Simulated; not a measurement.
Reactions of C2H10BNSi (`CNB(C)[SiH3]`).

Calculated with an electronic-structure code (gas phase, PBE0-D4/def2-TZVP geometries, no zero-point term in ΔE). CCSD(T)/CBS is the MP2 limit (def2-TZVPP, def2-QZVPP) plus CCSD(T) − MP2 in def2-TZVPP, frozen cores. This one scheme is used for every species. DFT in def2-TZVPP. def2 core potentials past Kr. For In, Se outer-core shells are correlated without core-valence functions, which leaves a few kJ/mol of doubt a bond. Scalar relativity is left out up to krypton. Each species was taken in one conformer, which may not be the lowest.

| reaction | PBE0-D4 (eV) | B2PLYP (eV) | r2SCAN-D4 (eV) | ωB97X-V (eV) | CCSD(T)/CBS(def2) (eV) |
| --- | --- | --- | --- | --- | --- |
| `CNB(C)[SiH3]` + `BO[SiH2]S` → `BO[SiH2]S[SiH3]` + `CBNC` | -0.81 | -0.84 | -0.84 | -0.83 | -0.85 |
| `CNB(C)[SiH3]` + `N=CS` → `C/N=C/S` + `CNB[SiH3]` | 0.63 | 0.58 | 0.64 | 0.60 | 0.62 |
| `CNB(C)[SiH3]` + `[OH][Al]([O][SiH3])[O][SiH3]` → `[SiH3][O][Al]([O][SiH3])[O][SiH3]` + `CBNC` | -1.16 | -1.39 | -1.27 | -1.31 | -1.31 |
| `CNB(C)[SiH3]` + `C=N` → `C=NB(C)[SiH3]` + CH₃NH₂ | 0.21 | 0.23 | 0.16 | 0.31 | 0.31 |
| `CNB(C)[SiH3]` + `[CH2]1C[SiH2][AlH]1` → `[CH3][Al]1[CH2]C[SiH2]1` + `CB(N)[SiH3]` | -0.82 | -0.84 | -0.87 | -0.79 | -0.83 |
| `CNB(C)[SiH3]` + `C#C[SeH]` → `C#C[Se][SiH3]` + `CBNC` | -0.81 | -0.89 | -0.84 | -0.83 | -0.87 |
| `CNB(C)[SiH3]` + `O[Si](O)(O)F` → `O[Si](O)(F)O[SiH3]` + `CBNC` | -1.12 | -1.34 | -1.22 | -1.27 | -1.28 |
| `CNB(C)[SiH3]` + `N=C(O)F` → `N=C(F)O[SiH3]` + `CBNC` | -0.69 | -0.92 | -0.80 | -0.84 | -0.87 |
| `CNB(C)[SiH3]` + NH₃ → `CB(N)[SiH3]` + CH₃NH₂ | 0.09 | 0.07 | 0.09 | 0.07 | 0.11 |
| `CNB(C)[SiH3]` + `C[NH][InH][OH]` → `C[N](C)[InH][OH]` + `CNB[SiH3]` | 0.68 | 0.63 | 0.67 | 0.64 | 0.64 |

Largest T1 diagnostic: 0.016, for `C[N](C)[InH][OH]`.

Wall-clock times of runs on species here (4 to 16 atoms): PBE0-D4/def2-TZVPP single point (24 runs), 0.46 to 7.5 s each on 2 to 8 threads, plus one NVIDIA H100 GPU for 2 of the runs; PBE0-D4/def2-TZVP vibrational analysis (19 runs), 7.5 s to 4.3 min each on 2 to 8 threads, plus one NVIDIA H100 GPU for 2 of the runs. They ran on various AMD EPYC, Arm Neoverse and Intel Xeon processors (where recorded). Some hosts and some GPUs were shared, and the program was a development build.
